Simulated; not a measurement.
A set of 12 reactions (group exchange), with CCSD(T)/CBS values in kJ/mol:

| reaction | ΔE |
| --- | --- |
| `OBO` + `CCC(C)S` → `CC(S)BO` + `CCO` | 187.7 |
| `[BH2][GaH][SiH3]` + `CC(=O)C(C)C(C)=O` → `[BH2][GaH][SiH2]C` + `CC(=O)CC(C)=O` | -31.4 |
| `C=C(F)[SeH]` + `[SiH3]C=S` → `S=C[SiH2][SeH]` + `C=CF` | -111.4 |
| `O=C/N=C\[SiH3]` + `C=N` → `N=CC=O` + `N=C[SiH3]` | 10.5 |
| `B[SiH](F)Br` + `C=C` → `C=C[SiH](F)Br` + BH₃ | -31.6 |
| `C[SiH2][O][GeH3]` + `CC(=O)F` → `F[SiH2][O][GeH3]` + `CC(C)=O` | -133.3 |
| `FC[SiH](F)S` + CH₄ → `C[SiH](F)CF` + H₂S | 63.9 |
| `[CH3][GeH]([OH])[F]` + `BCC#CF` → `[BH2][GeH]([CH3])[F]` + `OCC#CF` | 161.1 |
| `C=N[SiH2]F` + `C#CCS` → `C#C[SiH2]F` + `C=NCS` | 32.3 |
| `C[SiH2][O][GeH3]` + `OCO` → `C[SiH2]C(O)O` + `[OH][GeH3]` | 137.2 |
| `C[O][SbH][CH](C)C` + `CCOC#N` → `CC[O][SbH][O]C` + `CC(C)C#N` | -123.3 |
| `C[Se]C#N` + `CC` → `CC[Se]C` + `C#N` | 12.7 |

Computed with an electronic-structure code on PBE0-D4/def2-TZVP structures; ΔE is electronic, products minus reactants. CCSD(T)/CBS is the MP2 limit (def2-TZVPP, def2-QZVPP) plus CCSD(T) − MP2 in def2-TZVPP, frozen cores. This one scheme is used for every species. DFT in def2-TZVPP. B3LYP here is the variant with VWN-RPA as its local correlation; programs differ in this. Elements past krypton have def2 core potentials. For Br, Ga, Ge, Sb, Se outer-core shells are correlated without core-valence functions, which leaves a few kJ/mol of doubt a bond. Scalar relativity is left out up to krypton. One conformer a species, not always the lowest. Close contacts that the SMILES don't draw, and that count in the energies: Br···B 2.66 Å in `B[SiH](F)Br`.

**Question.** Give the mean, mean absolute and largest difference (level minus CCSD(T)/CBS, kJ/mol) for: PBE-D4, PBE0-D4, ωB97M-V, B2PLYP, PBE, r2SCAN, PBE0, B3LYP, MP2/def2-TZVPP, CCSD/def2-TZVPP, CCSD(T)/def2-TZVPP, MP2/def2-QZVPP, HF/CBS(def2), MP2/CBS(def2). (Estimate.)

**Answer.** The program gave:
| level | mean | mean absolute | largest |
| --- | --- | --- | --- |
| PBE-D4 | 4.6 | 12.6 | 25.9 |
| PBE0-D4 | 3.8 | 8.3 | 18.7 |
| ωB97M-V | 2.1 | 3.5 | 11.8 |
| B2PLYP | 2.3 | 3.5 | 10.6 |
| PBE | 4.2 | 13.0 | 26.5 |
| r2SCAN | 4.8 | 7.4 | 17.4 |
| PBE0 | 3.5 | 8.6 | 18.4 |
| B3LYP | 2.1 | 6.0 | 15.3 |
| MP2/def2-TZVPP | 2.9 | 4.1 | 10.8 |
| CCSD/def2-TZVPP | 0.7 | 2.6 | 4.8 |
| CCSD(T)/def2-TZVPP | 1.5 | 2.7 | 6.3 |
| MP2/def2-QZVPP | 2.0 | 3.6 | 12.1 |
| HF/CBS(def2) | -0.5 | 9.1 | 28.6 |
| MP2/CBS(def2) | 1.4 | 4.0 | 12.1 |

The largest T1 diagnostic in the set is 0.017, for `O=C/N=C\[SiH3]` (customary mark 0.02).

CCSD(T)/CBS is a level of theory with its own doubt, and the functionals carry their triple-zeta basis error, so these figures describe this set and don't rank the functionals.

Wall times of runs on species here (3 to 18 atoms): PBE-D4/def2-TZVPP single point (47 runs), 0.2 to 12 s each on 2 to 8 threads, plus one NVIDIA H100 GPU for 3 of the runs; CCSD(T)/def2-QZVPP single point (11 runs), 3.1 s to 4.8 min each on 2 to 4 threads, plus one NVIDIA H100 GPU for 4 of the runs; MP2/def2-QZVPP single point (36 runs), 5.5 to 47 s each on 2 to 8 threads, plus one NVIDIA H100 GPU for 4 of the runs; PBE0-D4/def2-TZVP vibrational analysis (37 runs), 1.7 s to 4.4 min each on 2 to 8 threads, plus one NVIDIA H100 GPU for one of the runs. They ran on various AMD EPYC, Arm Neoverse and Intel Xeon processors (where recorded). Some hosts and some GPUs were shared with other jobs. The program was a development build.
